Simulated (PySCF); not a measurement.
The aim was a calculation of triplet silylene (H2Si), triplet, geometry from GFN2-xTB with HF/cc-pVDZ, IEF-PCM(water) (PySCF).

Here is a job for PySCF.
```python
from pyscf import gto, scf, solvent

mol = gto.Mole()
mol.atom = '''
    Si   -0.006391   -0.001951    0.085235
    H     0.045667    1.283842   -0.567511
    H     0.043812   -1.256535   -0.625785
'''
mol.basis = 'cc-pvdz'
mol.charge = 0
mol.spin = 2
mol.verbose = 4
mol.build()

mf = scf.UHF(mol)
mf = mf.PCM()
mf.with_solvent.method = 'IEF-PCM'
mf.with_solvent.eps = 'water'
mf.kernel()
```

Output, abridged:

```
[INPUT]  2 H      0.045667000000   1.283842000000  -0.567511000000 AA    0.086298122931   2.426109767214  -1.072440362678 Bohr   0.0
[INPUT]  3 H      0.043812000000  -1.256535000000  -0.625785000000 AA    0.082792680969  -2.374507015930  -1.182562262861 Bohr   0.0

nuclear repulsion = 10.4769050630146
number of shells = 11
number of NR pGTOs = 55
number of NR cGTOs = 28
basis = cc-pvdz
ecp = {}

******** <class 'pyscf.solvent._attach_solvent.PCMUHF'> ********
method = PCMUHF
initial guess = minao
damping factor = 0
level_shift factor = 0
DIIS = <class 'pyscf.scf.diis.CDIIS'>
diis_start_cycle = 1
diis_space = 8
diis_damp = 0
SCF conv_tol = 1e-09
SCF conv_tol_grad = None
SCF max_cycles = 50
direct_scf = True
direct_scf_tol = 1e-13
number electrons alpha = 9  beta = 7
******** <class 'pyscf.solvent.pcm.PCM'> (In testing) ********

WARN: PCM is an experimental feature. It is still in testing.
Features and APIs may be changed in the future.

lebedev_order = 29 (302 grids per sphere)
eps = water
frozen = False
Set gradient conv threshold to 3.16228e-05
Traceback (most recent call last):
  File "input.py", line 19, in <module>
  File "<string>", line 2, in kernel
  File "site-packages/pyscf/scf/hf.py", line 2099, in scf
  File "site-packages/pyscf/scf/hf.py", line 132, in kernel
  File "site-packages/pyscf/solvent/_attach_solvent.py", line 88, in get_veff
  File "site-packages/pyscf/solvent/ddcosmo.py", line 764, in kernel
  File "site-packages/pyscf/solvent/pcm.py", line 470, in _get_vind
  File "site-packages/pyscf/solvent/pcm.py", line 433, in build
TypeError: unsupported operand type(s) for -: 'str' and 'float'
```

Problem. Find the mistake and give the fix.

Solution. Eps was given the solvent's name. The program stops before any SCF cycle: `TypeError: unsupported operand type(s) for -: 'str' and 'float'`. Mend: 78.3553.
```diff
 mf.with_solvent.method = 'IEF-PCM'
-mf.with_solvent.eps = 'water'
+mf.with_solvent.eps = 78.3553
 mf.kernel()
```
The mended run converges to -290.01027 Eh.
